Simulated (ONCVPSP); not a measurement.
**Pseudopotential generation for hydrogen: ONCV, PBE, scalar-relativistic.**

ONCVPSP 4.0.1 was run on this input:

```
# ATOM AND REFERENCE CONFIGURATION
# atsym  z   nc   nv     iexc    psfile
  H 1.00    0    1        4      upf
#
#   n    l    f
    1    0    1.00
#
# PSEUDOPOTENTIAL AND OPTIMIZATION
# lmax
    1
#
#   l,   rc,      ep,       ncon, nbas, qcut
    0    1.35    0.00    4    9    6.20
    1    1.45    0.12    5    9    6.80
#
# LOCAL POTENTIAL
# lloc, lpopt,  rc(5),   dvloc0
    4    5    0.90    0.00
#
# VANDERBILT-KLEINMAN-BYLANDER PROJECTORs
# l, nproj, debl
    0    3    1.20
    1    2    0.40
#
# MODEL CORE CHARGE
# icmod, fcfact, rcfact
    0    0.00    0.00
#
# LOG DERIVATIVE ANALYSIS
# epsh1, epsh2, depsh
   -2.00    5.00    0.02
#
# OUTPUT GRID
# rlmax, drl
    6.00    0.01
#
# TEST CONFIGURATIONS
# ncnf
    1
# nvcnf
#   n    l    f
    1
    1    0    0.50
#
```

Command:

```bash
oncvpsp.x < H.dat > H.out
```

Resulting log (shortened: citation, most of the input echo, consistency checks and plot data are left out):

```
ONCVPSP  (Optimized Norm-Conservinng Vanderbilt PSeudopotential)
scalar-relativistic version 4.0.1

#   n    l    f        energy (Ha)
    1    0    1.00    -2.3860194E-01

Reference configufation results
  iterations    22
  all-electron total energy (Ha)   -4.58934602D-01

Begin loop to  construct optimized pseudo wave functions
and semi-local pseudopoentials for all angular momenta

   Wellstate for l =  0  n =  2
     eigenvalue =   0.9614
     asymptotic potential =   1.4614
     half-point radius =  2.7711

   Wellstate for l =  0  n =  3
     eigenvalue =   2.1614
     asymptotic potential =   2.6614
     half-point radius =  3.2191

Calculating optimized projector #   1

 for l=   0

    Fraction of norm inside rc  0.464142
    Optimizing pswf for qcut=   6.19 a_B^-1,  ecut=  19.18 Ha
    Residual kinetic energy error=  2.96D-05 Ha

    Energy error per electron        Cutoff
         Ha          eV             Ha
         0.01000     0.27211        6.77
         0.00100     0.02721       12.15
         0.00010     0.00272       16.65
         0.00001     0.00027       44.03

Calculating optimized projector #   2

 for l=   0

    Fraction of norm inside rc  0.219234
    Optimizing pswf for qcut=   6.19 a_B^-1,  ecut=  19.18 Ha
    Residual kinetic energy error=  8.41D-05 Ha

    Energy error per electron        Cutoff
         Ha          eV             Ha
         0.01000     0.27211        8.57
         0.00100     0.02721       14.37
         0.00010     0.00272       18.90
         0.00001     0.00027       34.89

Calculating optimized projector #   3

 for l=   0

    Fraction of norm inside rc  0.110351
    Optimizing pswf for qcut=   6.19 a_B^-1,  ecut=  19.18 Ha
    Residual kinetic energy error=  1.91D-04 Ha

    Energy error per electron        Cutoff
         Ha          eV             Ha
         0.01000     0.27211        9.35
         0.00100     0.02721       15.58
         0.00010     0.00272       20.50
         0.00001     0.00027       38.20

   Wellstate for l =  1  n =  2
     eigenvalue =   0.1200
     asymptotic potential =   0.6200
     half-point radius =  7.9413

   Wellstate for l =  1  n =  3
     eigenvalue =   0.5200
     asymptotic potential =   1.0200
     half-point radius =  6.8182

Calculating optimized projector #   1

 for l=   1

    Fraction of norm inside rc  0.023650
    Optimizing pswf for qcut=   6.80 a_B^-1,  ecut=  23.14 Ha
    Residual kinetic energy error=  9.65D-08 Ha

    Energy error per electron        Cutoff
         Ha          eV             Ha
         0.01000     0.27211        0.74
         0.00100     0.02721        2.28
         0.00010     0.00272        5.75
         0.00001     0.00027       11.52

Calculating optimized projector #   2

 for l=   1

    Fraction of norm inside rc  0.064069
    Optimizing pswf for qcut=   6.80 a_B^-1,  ecut=  23.14 Ha
    Residual kinetic energy error=  3.64D-07 Ha

    Energy error per electron        Cutoff
         Ha          eV             Ha
         0.01000     0.27211        1.69
         0.00100     0.02721        4.17
         0.00010     0.00272        9.09
         0.00001     0.00027       15.30

Construct Vanderbilt / Kleinmman-Bylander projectors

B matrix Hermiticity error, ll=   0
   1   2    2.5131E-05
   1   3   -4.0232E-05
   2   3    2.4866E-05

  Orthonormal projector coefficients -1.4980E+01 -1.0875E+00 -3.7920E-01

B matrix Hermiticity error, ll=   1
   1   2    6.4790E-07

  Orthonormal projector coefficients -2.6803E+00 -1.0884E-01

Pseudoatom total energy   -0.458018

Diagnostic tests using Vanderbilt-Kleinman-Bylander pseudopotentials
  1 or more projectors used as specified by nproj input data

   l    rcore       rmatch      e in        delta e   norm test  slope test

   0   1.3524621   1.3935258  -0.2386019  -0.0000014   1.0000100   1.0000179
   0   1.3524621   1.3935258   0.9613981  -0.0000011   1.0000523   1.0000523
   0   1.3524621   1.3935258   2.1613981   0.0000053   1.0000872   1.0000872

   1   1.4531180   1.4972378   0.1200000  -0.0000007   1.0000176   1.0000176
   1   1.4531180   1.4972378   0.5200000   0.0000008   1.0000227   1.0000227

 Testing for bound ghosts
   n   l    E NL Schr. Eq   E Basis Diag.   E Cutoff

   1   0       -0.238603       -0.215797    243.85

 Testing for highly-localized positive-energy ghosts
       l    <radius>/rc     E Basis Diag.   E Cutoff

Test configuration 0

   n   l     f        eae           eps        diff
   1   0  1.0000   -0.23860194   -0.23860330   -1.36D-06

    Total energies and differences
      AE_ref= -4.58934602D-01  AE_tst= -4.58934602D-01  dif=  0.00D+00
      PS_ref= -4.58018362D-01  PS_tst= -4.58018362D-01  dif=  3.55D-15
      PSP excitation error= -3.55D-15

Test configuration 1

   n   l     f        eae           eps        diff
   1   0  0.5000   -0.46601318   -0.46532742    6.86D-04

    Total energies and differences
      AE_ref= -4.58934602D-01  AE_tst= -2.83946893D-01  dif=  1.75D-01
      PS_ref= -4.58018362D-01  PS_tst= -2.83161344D-01  dif=  1.75D-01
      PSP excitation error=  1.31D-04
```

The run took about 1.6 s on one core of a shared server CPU.
